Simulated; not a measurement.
Excited configurations of neutral americium: one electron is placed in a higher orbital outside [Rn] 5f7 7s1. The ground configuration is [Rn] 5f7 7s2. All-electron calculation, scalar-relativistic Kohn-Sham, PBE, spin-polarised, spherical densities, finite nucleus; open shells are filled with parallel spins first (spin-orbit coupling, left out, can overturn this in heavy ions); Fermi nuclear charge, rms radius 5.9048 fm. Program: a radial shooting solver on a logarithmic mesh with Libxc functionals. Excitation = E - E(ground); binding = E(ion) - E, where the ion is the core of charge +1; n* = 1/sqrt(2 binding) in atomic units, and the quantum defect is n - n*.

| outer orbital | excitation (eV) | binding (eV) | n* | quantum defect | eigenvalue (eV) |
|---|---|---|---|---|---|
| 6d | 1.671 | 4.147 | 1.811 | 4.189 | -1.356 |
| 6f | 4.836 | 0.982 | 3.723 | 2.277 | -0.471 |
| 7p | 2.234 | 3.583 | 1.949 | 5.051 | -1.887 |
| 7d | 4.287 | 1.530 | 2.982 | 4.018 | -0.790 |
| 7f | 5.119 | 0.698 | 4.415 | 2.585 | -0.404 |

The Delta-SCF ionisation energy is 5.818 eV (NIST Atomic Spectra Database: 5.974 eV, measured). Self-interaction in the functional shifts the binding energies and quantum defects, so they are the method's values and not measured ones. Open shells are spherical and high-spin; term and fine-structure splittings are not resolved. Spin-orbit splitting is averaged out at the scalar-relativistic level.

Cost: 7 timed runs behind this took 0.34 to 0.59 s of wall time each (median 0.36 s), on one thread (processor not recorded).
